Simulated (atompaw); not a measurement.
**PBEsol PAW (atompaw) dataset for californium (Cf), scalar-relativistic all-electron reference.**

atompaw 4.2.0.5 input, output lines left out:

```
Cf 98
GGA-PBESOL scalarrelativistic loggrid 2001 logderivrange -2 5 176
7 7 6 5 0 0
7 0 1.75
7 1 0.25
6 2 1
5 3 9
0 0 0
c
c
c
c
c
c
v
c
c
c
c
c
v
c
c
c
v
c
c
2
3.00 2.30 2.05 2.00
y
2.2
n
y
3.65
n
y
0.85
n
custom polynom2 7 10 vanderbiltortho besselshape
bessel
2.55
3.00
3.00
3.00
3.00
3.00
```

All-electron outer shells of the reference configuration (PBEsol, scalar-relativistic, ld1.x):

```csv
shell,level (eV),outermost node (bohr),outermost maximum (bohr)
6p,-27.57,0.79,1.42
5f,-8.76,0.38,0.86
7s,-5.00,1.54,3.13
6d,-2.16,0.94,2.18
7p,-1.28,1.99,4.66
```

Problem. Does the generator finish with these settings?

Solution. Yes, a potential is produced.

Problem. Estimate the cutoffs (Ry, on a coarse ladder) from which the occupation-weighted sum of valence levels, in a spherical-Bessel basis at the reference potential, stays within 10 and 1 mRy of its value at 400 Ry.

Solution. 10 Ry and 25 Ry.

Problem. Does the potential have ghost states?

Solution. Ghost state, extra bound levels that the all-electron valence spectrum of the same l lacks: s at -27.3 eV. A true bound ghost makes a file unfit for plane-wave use. The logarithmic derivative shows an extra or strongly shifted pseudo pole above the reference energy (p near 1.18 Ry).

Problem. Is the overlap operator S = 1 + Σ q|β⟩⟨β| positive definite (Bessel basis up to 400 Ry)?

Solution. Yes: its lowest eigenvalue is 0.20 (s channel).

Problem. Which valence shell sets the plane-wave cutoff?

Solution. 6d: its level needs 21 Ry to come within 1 mRy, against 12 Ry for 7s.

The atompaw run behind this took 15 s (wall time) on one thread (processor not recorded).
